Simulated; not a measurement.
Results of a calculation; reference values are marked as such.
Task: Pu4+, configuration [Rn] 5f4. Level of theory: Dirac Kohn-Sham, PBE, spin-unpolarised, spherical densities, finite nucleus; open shells are shared between the two j in proportion to 2j + 1; Fermi nuclear charge, rms radius 5.8948 fm (a radial shooting solver on a logarithmic mesh with Libxc functionals). Some entries of the table are withheld. Estimate them.

| orbital | occ. | eigenvalue (hartree) | <r> (bohr) |
|---|---|---|---|
| 1s1/2 | 2 | -4480.206 | 0.01323 |
| 2s1/2 | 2 | -844.9364 | 0.05470 |
| 2p1/2 | 2 | -816.3885 | 0.04413 |
| 2p3/2 | 4 | -659.8108 | 0.05463 |
| 3s1/2 | 2 | -215.9526 | 0.1425 |
| 3p1/2 | 2 | -202.7319 | 0.1336 |
| 3p3/2 | 4 | -166.4520 | 0.1525 |
| 3d3/2 | 4 | -145.3029 | (1) |
| 3d5/2 | 6 | -138.0285 | (2) |
| 4s1/2 | 2 | -56.87257 | 0.3092 |
| 4p1/2 | 2 | -50.83078 | 0.3070 |
| 4p3/2 | 4 | -41.26832 | 0.3439 |
| 4d3/2 | 4 | -31.59733 | 0.3398 |
| 4d5/2 | 6 | -29.84988 | 0.3507 |
| 4f5/2 | 6 | -17.12911 | 0.3379 |
| 4f7/2 | 8 | -16.66510 | 0.3432 |
| 5s1/2 | 2 | -13.93882 | 0.6398 |
| 5p1/2 | 2 | (3) | 0.6633 |
| 5p3/2 | 4 | (4) | 0.7419 |
| 5d3/2 | 4 | -5.68606 | 0.8236 |
| 5d5/2 | 6 | -5.33666 | 0.8508 |
| 6s1/2 | 2 | -3.27413 | 1.382 |
| 6p1/2 | 2 | (5) | 1.520 |
| 6p3/2 | 4 | (6) | 1.719 |
| 5f5/2 | 1.71429 | -1.59958 | 1.216 |
| 5f7/2 | 2.28571 | -1.55399 | 1.242 |
| 6d3/2 | 0 | -1.25551 | 2.230 |
| 6d5/2 | 0 | -1.21315 | 2.302 |
| 7s1/2 | 0 | (7) | 2.955 |

Result: 
(1) 3d3/2 <r> (bohr): 0.1313
(2) 3d5/2 <r> (bohr): 0.1369
(3) 5p1/2 eigenvalue (hartree): -11.54511
(4) 5p3/2 eigenvalue (hartree): -9.21642
(5) 6p1/2 eigenvalue (hartree): -2.54749
(6) 6p3/2 eigenvalue (hartree): -2.12775
(7) 7s1/2 eigenvalue (hartree): -1.15249

Run time: the run behind this took 0.24 s (wall time) on one thread (processor not recorded).
